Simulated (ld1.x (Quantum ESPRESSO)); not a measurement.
LDA (PZ) PAW dataset for Sb, scalar-relativistic all-electron reference.

```
Element                 : Sb
Generator               : ld1.x (Quantum ESPRESSO) 7.5
Type                    : PAW
Functional              : LDA (PZ)
Relativity              : scalar-relativistic
Frozen core             : [Kr]
Valence charge          : 15
Reference configuration : 4d10 5s2 5p3
Partial waves           : 5s (bound): rcut 1.55, rcutus 1.85 bohr; 5s channel at 0.25 Ry: rcut 1.55, rcutus 1.85 bohr; 5p (bound): rcut 1.75, rcutus 2.10 bohr; 5p channel at 0.05 Ry: rcut 1.75, rcutus 2.10 bohr; 4d (bound): rcut 1.40, rcutus 1.60 bohr; 4d channel at -1.1 Ry: rcut 1.40, rcutus 1.60 bohr
Local potential         : all-electron potential smoothed inside 1.70 bohr (lloc = -1)
Core correction         : a·sin(br)/r model core, default radius (ld1.x builds one for every PAW set, though the input has nlcc=.false.)
Augmentation charge     : BESSEL, radius 1.45 bohr
```

(1) Estimate the cutoffs (Ry, on a coarse ladder) from which the occupation-weighted sum of valence levels, in a spherical-Bessel basis at the reference potential, stays within 10 and 1 mRy of its value at 400 Ry.

(2) Does the potential have ghost states?

(3) Is the overlap operator S = 1 + Σ q|β⟩⟨β| positive definite (Bessel basis up to 400 Ry)?

(4) Which valence shell sets the plane-wave cutoff?

Answers

(1) 55 Ry and 100 Ry.

(2) Ghost state, extra bound levels that the all-electron valence spectrum of the same l lacks: s at -11.7 eV. A true bound ghost makes a file unfit for plane-wave use.

(3) Yes: its lowest eigenvalue is 0.44 (s channel).

(4) 4d: its level needs 55 Ry to come within 1 mRy, against 12 Ry for 5s.

Its largest configuration-test error is -140 meV (4d9 5s2 5p3). 1 of 9 tests not solved or not reliable. Not counted: 4d10 5s2 5p3.3 (pseudo-atom not self-consistent, printed error +3.1 eV).

Cost: the calculation behind this took 4.8 s on one thread (processor not recorded).
